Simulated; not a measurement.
Ionisation ladder of lithium, from Li to Li2+. Each ion is in the ground configuration listed by NIST, and IE = E(next ion) - E(this ion), with E = 0 for the bare nucleus. Calculated with a radial shooting solver on a logarithmic mesh with Libxc functionals: scalar-relativistic Kohn-Sham, exchange-only LDA, spin-polarised, spherical densities, point nucleus; open shells are filled with parallel spins first.

species  configuration  IE, Delta-SCF (eV)  -e(HOMO) (eV)   HOMO  <r> HOMO (bohr)  IE, NIST (eV)    kind  error (eV)
Li            [He] 2s1               5.028          2.733  2s up             3.93          5.392    exp.      -0.364
Li+               [He]              71.859         57.729     1s            0.588         75.640  theory      -3.781
Li2+               1s1              118.88         101.00  1s up            0.511         122.45  theory        -3.6

Reference values: NIST Atomic Spectra Database (exp. = measured, semi-emp. = semi-empirical, theory = theoretical value adopted there). The ionisation energy per charge of the ion left behind rises most, in proportion, at Li+ ([He]), from 5.028 to 35.930 eV.

Time and hardware: 3 timed runs behind this took 0.02 to 0.04 s of wall time each, on one thread (processor not recorded).
